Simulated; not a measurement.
Program: an electronic-structure code. Geometries: PBE0-D4/def2-TZVP. ΔE: electronic, gas phase. CCSD(T)/CBS adds triple-zeta CCSD(T) − MP2 to the extrapolated MP2 energy (def2 sets, frozen cores). This one scheme is used for every species, atoms too. DFT in def2-TZVPP. B3LYP here is the variant with VWN-RPA as its local correlation; programs differ in this. HSE06 is defined as in plane-wave codes. Open shells (•) are unrestricted, without spin–orbit coupling. Spin–orbit coupling would lower the free atoms: a little for C, F; clearly for Ga, Se. For Ga, Se outer-core shells are correlated without core-valence functions, so the limit isn't a true one: a few kJ/mol of doubt a bond, and 10 to 20 or more in all where bonds break to atoms. Scalar relativity is left out up to krypton. Each species was taken in one conformer, which may not be the lowest.

Reaction (atomization): `C[Se][Ga]([F])[F]` → C• + 2 F• + Ga• + 3 H• + Se•

```csv
level,ΔE (kcal/mol),difference from CCSD(T)/CBS
LDA (SPW92),768.0,100.8
PBE-D4,676.4,9.2
revPBE-D4,655.8,-11.4
BLYP-D4,658.4,-8.8
r2SCAN-D4,667.8,0.6
B97M-V,661.8,-5.4
PBE0-D4,659.7,-7.5
B3LYP-D4,655.8,-11.4
r2SCANh-D4,661.1,-6.1
r2SCAN0-D4,651.7,-15.5
BHLYP-D4,633.2,-34.0
CAM-B3LYP-D4,661.2,-6.0
ωB97X-V,665.2,-2.0
ωB97M-V,658.9,-8.3
PBE-QIDH,660.5,-6.7
PBE,672.1,4.9
revPBE,644.5,-22.7
BLYP,649.2,-18.0
r2SCAN,666.8,-0.4
B3LYP,648.8,-18.4
r2SCANh,660.0,-7.2
r2SCAN0,650.5,-16.7
HSE06,656.7,-10.5
BHLYP,627.0,-40.2
CAM-B3LYP,657.4,-9.8
HF/def2-SVP,476.4,-190.8
MP2/def2-SVP,645.1,-22.1
CCSD/def2-SVP,618.5,-48.7
CCSD(T)/def2-SVP,626.0,-41.2
HF/def2-TZVPP,474.9,-192.3
MP2/def2-TZVPP,672.7,5.5
SCS-MP2/def2-TZVPP,660.3,-6.9
CCSD/def2-TZVPP,639.3,-27.9
CCSD(T)/def2-TZVPP,651.5,-15.7
HF/def2-QZVPP,476.2,-191.0
MP2/def2-QZVPP,682.1,14.9
SCS-MP2/def2-QZVPP,671.1,3.9
HF/CBS(def2),476.3,-190.9
MP2/CBS(def2),688.4,21.2
CCSD/CBS(def2),655.0,-12.2
CCSD(T)/CBS,667.2,0
```

Largest T1 diagnostic among the species: 0.013.

At CCSD(T), def2-SVP lies −41.2 kcal/mol from the extrapolated value and def2-TZVPP −15.7 kcal/mol: correlation converges slowly with the basis, and small sets miss more of it in the bonded molecule than in its fragments. The D4 term adds +7.0 kcal/mol with B3LYP and +3.7 kcal/mol with PBE0; it sums over pairs of atoms, weighted by their polarisabilities, and B3LYP, whose exchange is more repulsive, gets the larger term. From PBE to PBE0 (25 % exact exchange), in def2-TZVPP and without D4, ΔE moves by −16.0 kcal/mol: exact exchange takes away binding that semilocal exchange gives to molecules.

For atomizations the MP2-based limit and the directly extrapolated one differ by several kJ/mol either way, and by 10 to 25 for some Ge, Se and Sn compounds, so smaller differences from it don't rank the levels.

Wall-clock times of runs on species here (8 atoms): revPBE-D4/def2-TZVPP single point, 2.6 s; BHLYP-D4/def2-TZVPP single point, 4.5 s; r2SCAN-D4/def2-TZVPP single point, 6.5 s; wB97X-V/def2-TZVPP single point, 11 s; MP2/def2-QZVPP single point, 27 s; CCSD(T)/def2-TZVPP single point, 5 min. They ran on 4 threads of Arm Neoverse V1. The hosts were shared with other jobs. The program was a development build.
